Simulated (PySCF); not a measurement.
Does the structure fit the spectrum?

A compound C₇H₉F gives the data below (simulated from a calculation) and was assigned the structure `C=C(C)C1=C(CF)C1`.

13C{1H} NMR (computed): δ 157.7 (C), 148.1 (CH), 144.6 (CH), 122.9 (CH2), 93.3 (CH), 56.8 (CH), 16.4 (CH3).

1H NMR (400 MHz, computed): δ 6.26 (m, 1H), 6.10 (m, 1H), 5.47 (m, 1H), 5.40 (m, 1H), 5.32 (m, 1H), 3.36 (m, 1H), 1.96 (s, 3H).

[PySCF: structure optimised with GFN2-xTB; σ from GIAO-PBE0/pcSseg-1; non-relativistic Hamiltonian; isolated molecule; one computed conformer; one averaged value for each set of equivalent atoms]

Shifts are taken against calculated references (same method and geometry level): 1H, 13C against TMS.

**Question.** Compare with the shifts computed for the proposed structure, pairing carbons in order of shift.

**Answer.** Numbering as in the mapped SMILES `[CH2:1]=[C:2]([CH3:3])[C:4]1=[C:5]([CH2:6][F:7])[CH2:8]1`; H(Xn) means a hydrogen on atom n.

```json
{"atom": "C2", "computed for proposal": "140.6", "given list": "157.7", "difference": "-17.1"}
{"atom": "C1", "computed for proposal": "127.0", "given list": "148.1", "difference": "-21.1"}
{"atom": "C4", "computed for proposal": "120.5", "given list": "144.6", "difference": "-24.1"}
{"atom": "C5", "computed for proposal": "119.9", "given list": "122.9", "difference": "-3.0"}
{"atom": "C6", "computed for proposal": "86.6", "given list": "93.3", "difference": "-6.7"}
{"atom": "C3", "computed for proposal": "24.9", "given list": "56.8", "difference": "-31.9"}
{"atom": "C8", "computed for proposal": "11.9", "given list": "16.4", "difference": "-4.5"}
```

The rms difference is 18.5 ppm and the largest -31.9 ppm at C3 (allylic methyl carbon). The carbon types in order of shift don't match either: C, CH2, C, C, CH2, CH3, CH2 for the proposal against C, CH, CH, CH2, CH, CH, CH3 in the data. The proposal doesn't fit.

**Question.** Which isomer fits?

**Answer.** SMILES C=C[C@@H]1C=C(C)[C@@H]1F.

1. Carbon types of the structure: 1 × C, 4 × CH, 1 × CH2, 1 × CH3, which accounts for all hydrogens.
2. δC 157.7: fully substituted alkene carbon; as expected for a trigonal carbon in a double bond.
3. δC 148.1, 144.6: alkene CH; an sp2 carbon of a C=C bond.
4. δC 122.9: terminal =CH2 carbon; an sp2 carbon of a C=C bond.
5. δC 93.3: allylic sp3 CH bonded to F; deshielded by the electronegative neighbour.

Other isomers checked: C=C[C@](C)(F)C#CC (rms 28.3 ppm); C=C/C=C(/C=C)CF (rms 38.3 ppm).

This is the structure that produced the data.

Splittings by 19F in the carbon and heteronuclear signals aren't shown, as no couplings were computed. Shifts are as computed. Against solution values, carbons near 30 ppm lie about +3 ppm off and those near 130 ppm about +5 ppm. Of 1309 compounds with measured shifts, 239 miss one by over three times the rms of a fit or turn the order of signals round; such compounds aren't used in these exercises. No couplings were computed; multiplicities are counted from neighbouring protons, with m where these are inequivalent, close in shift, in a saturated or five-membered ring or joined by F or P, and br s for small geminal =CH2 splittings.

Time and hardware: 4 timed runs behind this (PBE0/pcSseg-1 NMR shielding; inputs of 17 atoms) took 22 to 51 s of wall time each, on one thread of various Arm Neoverse processors. The hosts were shared with other jobs.
